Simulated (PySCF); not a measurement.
Cu(SMe2)(SiH3), C2H9CuSSi (singlet state).
Geometry (PBE0-D3(BJ)/def2-SVP, Å), atoms numbered from 1 in this order:
```xyz
14
C2H9CuSSi angstrom
Cu    -0.7925   -0.1952   -0.8781
S     -0.6800   -0.1703    1.4061
C      0.0907    1.4379    1.7020
C      0.7157   -1.2770    1.7141
H      0.9584    1.5872    1.0449
H      0.3879    1.5210    2.7571
H     -0.6670    2.2000    1.4789
H      1.5637   -1.0358    1.0587
H      1.0146   -1.2158    2.7701
H      0.3679   -2.2953    1.4949
Si    -0.7527   -0.1599   -3.1529
H      0.5861    0.1884   -3.7576
H     -1.6974    0.8368   -3.7789
H     -1.1150   -1.4658   -3.8162
```

The calculation used PBE0-D3(BJ)/def2-SVP geometry optimisation, gas phase in PySCF 2.14.0.

Task: Which atoms are bound to Cu1, and at what distances?

Result: 2 atoms: Si11 2.275 Å, S2 2.287 Å. The nearest atom not counted as bound is H5, at 3.15 Å.

Task: What is the shape at Cu1?

Result: Almost linear: angle 175.9°.

Task: What are the other bond lengths?

Result: S2–C3, S2–C4 1.808 Å; C3–H5 and 5 like bonds 1.099 Å; Si11–H12, Si11–H13, Si11–H14 1.509 Å.

Task: Give some angles away from the centre.

Result: Cu1–S2–C3 101.2°, C3–S2–C4 100.8°.

Task: What are the rotational constants (commonest isotopes, rigid rotor)?

Result: A = 5282, B = 926.4, C = 863.4 MHz: a near-prolate asymmetric top.

Point group: near Cs, missed by 0.08 Å at most; the miss may be what the optimiser left on a soft mode. Charge 0, singlet. Stationary, but not proved a minimum.

On one thread of an Arm Neoverse V1, shared host, this took 94 s and 0.53 GiB of memory at its peak. This is the geometry optimisation.
